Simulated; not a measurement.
`F[SiH2]C[SiH2]F` + `NBO` → `NBO[SiH2]F` + `C[SiH2]F`  (ligand exchange at the Si–C bond)

Program: an electronic-structure code. Geometries: PBE0-D4/def2-TZVP. ΔE: electronic, gas phase. CBS: MP2 limit from def2 TZ/QZ plus the TZ coupled-cluster correction, frozen cores. This one scheme is used for every species. DFT in def2-TZVPP. One conformer a species, not always the lowest.

```
    level  ΔE (kJ/mol)
r2SCAN-D4       -104.7
   r2SCAN       -105.0
```

(1) What does CCSD(T)/CBS give? (An estimate is asked.)

Largest T1 diagnostic among the species: 0.012.

Results:

(1) The calculation gave: -105.6 kJ/mol. The listed levels differ from it by 0.9, 0.6 kJ/mol.

In def2-TZVPP, CCSD(T) changes the Hartree–Fock value by +19.0 kJ/mol (the triples alone add +2.4 kJ/mol) and MP2 changes it by +18.7 kJ/mol. From PBE to PBE0 (25 % exact exchange), in def2-TZVPP and without D4, ΔE moves by −3.5 kJ/mol.

CCSD(T)/CBS has its own doubt, a few kJ/mol and more with outer-core shells, so smaller differences from it don't rank the levels.

Wall-clock times of runs on species here (7 to 11 atoms): PBE0-D4/def2-TZVPP single point (4 runs), 1.8 to 2.4 s each; PBE0-D4/def2-TZVP vibrational analysis (3 runs), 59 to 99 s each. They ran on 2 to 4 threads of various AMD EPYC and Arm Neoverse processors (where recorded). Some hosts were shared, and the program was a development build.
